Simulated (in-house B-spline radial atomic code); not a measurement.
Orbital energies and mean radii along the 94-electron series, configuration [Rn] 5f8. The effective charge is n√(-2ε), a non-relativistic measure. Computed with a B-spline radial code for spherical atoms: non-relativistic Hartree-Fock, average of the configuration, point nuclei.

For ions that NIST doesn't list, the configuration is carried over from the isoelectronic series.

This level leaves out relativity, spin-orbit splitting included, which matters for heavy ions.

```tsv
ion	Z	energy of 4f (Eh)	mean radius of 4f (bohr)	energy of 5f (Eh)	mean radius of 5f (bohr)	energy of 5p (Eh)	mean radius of 5p (bohr)	energy of 5d (Eh)	mean radius of 5d (bohr)	effective charge of 4f
Bh13+	107	-43.23	0.26762	-11.35	0.71132	-23.21	0.60055	-17.909	0.63534	37.193
Hs14+	108	-45.739	0.26359	-12.582	0.69164	-24.754	0.59057	-19.328	0.623	38.258
Mt15+	109	?	?	?	?	?	?	?	?	?
Ds16+	110	-50.964	0.25591	-15.184	0.65603	-27.978	0.57156	-22.301	0.59977	40.384
Rg17+	111	?	?	?	?	?	?	?	?	?
Cn18+	112	?	?	?	?	?	?	?	?	?
Fl20+	114	-62.232	0.24183	-20.928	0.59647	-34.963	0.53693	-28.779	0.55832	44.625
Mc21+	115	-65.217	0.23856	-22.474	0.5835	-36.818	0.52892	-30.507	0.54887	45.683
Lv22+	116	-68.269	0.23537	-24.064	0.57116	-38.717	0.52114	-32.279	0.53975	46.74
Ts23+	117	-71.387	0.23227	-25.698	0.55941	-40.659	0.51359	-34.094	0.53094	47.795
Og24+	118	-74.571	0.22925	-27.375	0.5482	-42.644	0.50625	-35.951	0.52243	48.85
```

(1) Fill in the row of Mt15+.

(2) Fill in the row of Rg17+.

(3) Fill in the row of Cn18+.

(4) How does the screening of 4f change?

Results:

(1) energy of 4f (Eh): -48.317; mean radius of 4f (bohr): 0.25969; energy of 5f (Eh): -13.86; mean radius of 5f (bohr): 0.67326; energy of 5p (Eh): -26.343; mean radius of 5p (bohr): 0.58091; energy of 5d (Eh): -20.792; mean radius of 5d (bohr): 0.61116; effective charge of 4f: 39.321.

(2) energy of 4f (Eh): -53.68; mean radius of 4f (bohr): 0.25224; energy of 5f (Eh): -16.553; mean radius of 5f (bohr): 0.63983; energy of 5p (Eh): -29.658; mean radius of 5p (bohr): 0.56249; energy of 5d (Eh): -23.854; mean radius of 5d (bohr): 0.58882; effective charge of 4f: 41.446.

(3) energy of 4f (Eh): -56.463; mean radius of 4f (bohr): 0.24867; energy of 5f (Eh): -17.967; mean radius of 5f (bohr): 0.62457; energy of 5p (Eh): -31.382; mean radius of 5p (bohr): 0.55371; energy of 5d (Eh): -25.452; mean radius of 5d (bohr): 0.57827; effective charge of 4f: 42.507.

(4) Z less the effective charge goes from 69.81 at Z = 107 to 69.15 at Z = 118.

Run times: 11 timed runs behind this took 0.08 to 0.15 s of wall time each (median 0.09 s), on one thread (processor not recorded).
